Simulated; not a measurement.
Values are calculated unless marked as measured or tabulated.
S4+, configuration [He] 2s1.5 2p6 3s2 4f0.5 (fractional occupations, a model configuration). Level of theory: Dirac Kohn-Sham, HCTH/407, spin-unpolarised, spherical densities, finite nucleus; open shells fill j = l - 1/2 first; Fermi nuclear charge, rms radius 3.2611 fm (a radial shooting solver on a logarithmic mesh with Libxc functionals).

Normalised radial functions P(r) = r R(r) (large component), r in bohr:

```
   r/bohr * 2p3/2, o 3s1/2 (the largest magnitude, 1.47, reaches the edge; | marks zero, & curves that meet)
 0.006029                             *o
 0.007788                             * o
  0.01014                             * o
   0.0131                             *  o
  0.01706                             |* o
  0.02221                             |*  o
  0.02869                             | * o
  0.03736                             |  * o
  0.04865                             |   *o
  0.06284                             |    o*
  0.08183                             |   o    *
   0.1066                             | o         *
   0.1376                            o|                *
   0.1792                         o   |                    *
   0.2315                      o      |                        *
   0.3015                    o        |                          *
   0.3925                     o       |                         *
   0.5071                         o   |                     *
   0.6603                             |   o           *
   0.8597                             |        *  o
    1.111                             |   *            o
    1.446                             |*               o
    1.883                             *           o
    2.432                             *     o
    3.167                             * o
    4.091                             &
    5.327                             &
    6.937                             &
    8.961                             &
    11.67                             &
```

2p3/2: eigenvalue -234.88 eV, 0 radial nodes, <r> = 0.432 bohr, 90 % of the charge inside 0.714 bohr. 3s1/2: eigenvalue -72.066 eV, 2 radial nodes at r = 0.128, 0.582 bohr, <r> = 1.41 bohr, 90 % of the charge inside 2.08 bohr.

Timing: the calculation behind this took 0.07 s of wall time on one thread (processor not recorded).
